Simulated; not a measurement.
Species: C₁₀H₇Cl, SMILES `Clc1ccccc2cccc1-2` (charge 0, multiplicity 1).

Q: Give a relaxed geometry from PBE0-D3(BJ)/def2-SVP.

A: the end point of this relaxation (outside a Z-matrix the atoms follow the SMILES, hydrogens last).
Z-matrix (Å, degrees):
```
C
C 1 1.3969
C 2 1.3989 1 129.33
H 3 1.0918 2 114.97 1 -180.00
C 3 1.3936 4 116.37 2 -180.00
C 5 1.3944 3 130.43 4 -180.00
H 6 1.0931 5 115.94 3 180.00
C 6 1.3943 7 116.17 5 -180.00
C 8 1.3902 6 129.04 7 -180.00
H 5 1.0945 3 114.30 4 0.00
H 8 1.0953 9 114.95 1 -180.00
C 1 1.4013 2 127.23 3 -180.00
H 12 1.0878 1 125.01 2 0.00
C 12 1.4047 13 126.61 1 180.00
H 14 1.0910 12 124.81 13 0.00
C 14 1.3993 15 125.28 12 180.00
H 16 1.0897 14 126.71 15 0.00
Cl 2 1.7407 1 116.43 12 0.00
```
